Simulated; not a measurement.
Ac15+, 74 electrons, occupied as [Xe] 4f14 5d6 (the NIST ground configuration). All-electron calculation, scalar-relativistic Kohn-Sham, SCAN, spin-polarised, spherical densities, finite nucleus; open shells are filled with parallel spins first (spin-orbit coupling, left out, can overturn this in heavy ions); meta-GGA in the generalised Kohn-Sham scheme; Fermi nuclear charge, rms radius 5.6697 fm. Program: a radial shooting solver on a logarithmic mesh with Libxc functionals.

Unscreened Slater integrals over Kohn-Sham orbitals (cm^-1). They are taken over the spin-up orbitals.

| integral | value |
|---|---|
| F0(5d,5d) | 224830 |
| F2(5d,5d) | 120630 |
| F4(5d,5d) | 83001 |
| F0(5d,5p) | 237620 |
| F2(5d,5p) | 126140 |
| G1(5d,5p) | 157670 |
| G3(5d,5p) | 100270 |
| F0(5d,5s) | 246670 |
| G2(5d,5s) | 113010 |
| F0(5p,5p) | 253800 |
| F2(5p,5p) | 137970 |
| F0(5p,5s) | 265710 |
| G1(5p,5s) | 178340 |
| F0(5s,5s) | 280370 |

Derived for the open shells (J is the average intra-shell exchange parameter used in DFT+U). 5d: Racah B = F2/49 - 5 F4/441 = 1521 cm^-1, C = 35 F4/441 = 6587 cm^-1, C/B = 4.33, F4/F2 = 0.688, J = (F2 + F4)/14 = 14540 cm^-1.

The run behind this took 0.23 s of wall time on one thread (processor not recorded).
